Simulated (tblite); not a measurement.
Species: C2H2BFO2 (charge +1 and doublet state).
Numbering: `[F:1][B:2]1[O:3][CH:4][CH+:5][O:6]1` (hydrogens: H7 on C4; H8 on C5)

Computed with GFN2-xTB (tblite), gas phase: L-BFGS steps from a force-field or distance-geometry start until the largest atomic force falls under 0.01 eV/Å.

Step 19: E = -515.9795 eV
```
atom  x, y, z in Å  |  force x, y, z in eV/Å
F1     -2.0660    1.4774    0.2679   -0.263   0.070   0.137
B2     -1.0419    0.7302    0.2177    0.365   0.011   0.116
O3     -0.9787   -0.6786    0.3029    0.192   0.033  -0.151
C4      0.2416   -1.0227    0.0302   -0.089   0.022   0.224
C5      1.0266    0.1422   -0.2100   -0.191  -0.002  -0.342
O6      0.2783    1.1831   -0.0418   -0.022   0.051  -0.300
H7      0.5328   -2.0609    0.0643    0.015  -0.199  -0.076
H8      2.0164    0.2386   -0.6556   -0.008   0.014   0.392
```

Step 20: E = -515.9996 eV
```
atom  x, y, z in Å  |  force x, y, z in eV/Å
F1     -2.0752    1.4714    0.3088   -0.100   0.010   0.040
B2     -1.0452    0.7361    0.1921    0.361  -0.073   0.269
O3     -0.9713   -0.6791    0.2962   -0.009   0.243  -0.187
C4      0.2470   -1.0199    0.0273   -0.126  -0.070   0.250
C5      1.0271    0.1432   -0.2177   -0.196   0.044  -0.305
O6      0.2777    1.1875   -0.0747   -0.172  -0.026  -0.258
H7      0.5225   -2.0622    0.0705    0.098  -0.181  -0.080
H8      2.0264    0.2324   -0.6270    0.144   0.053   0.272
```

Problem. Estimate the geometry and energy of step 21. (The exact step hangs on the optimiser's Hessian estimate; all steps are aligned on step 20, rigid shifts and turns removed.)

Solution. E = -516.0164 eV, largest force 0.439 eV/Å
```
atom  x, y, z in Å  |  force x, y, z in eV/Å
F1     -2.0817    1.4615    0.3389    0.014   0.011  -0.025
B2     -1.0436    0.7431    0.1782    0.275  -0.142   0.312
O3     -0.9653   -0.6750    0.2940   -0.159   0.309  -0.146
C4      0.2507   -1.0187    0.0302   -0.142  -0.109   0.163
C5      1.0230    0.1444   -0.2319   -0.079   0.039  -0.198
O6      0.2763    1.1924   -0.1079   -0.265  -0.099  -0.200
H7      0.5134   -2.0671    0.0694    0.135  -0.083  -0.059
H8      2.0362    0.2289   -0.5954    0.220   0.074   0.152
```

The energy changes by -0.0168 eV. The first-order estimate −F·Δx gives -0.0234 eV and the mean of the old and new forces, exact on a quadratic surface, -0.0168 eV. The step makes an angle of 65° with the force vector and moves no atom by more than 0.034 Å.

What follows is the cost of the whole relaxation. Hardware: one thread, Arm Neoverse V2 (aarch64), shared host with 48 logical CPUs at a one-minute load of 24. Cost: under 0.1 s wall.
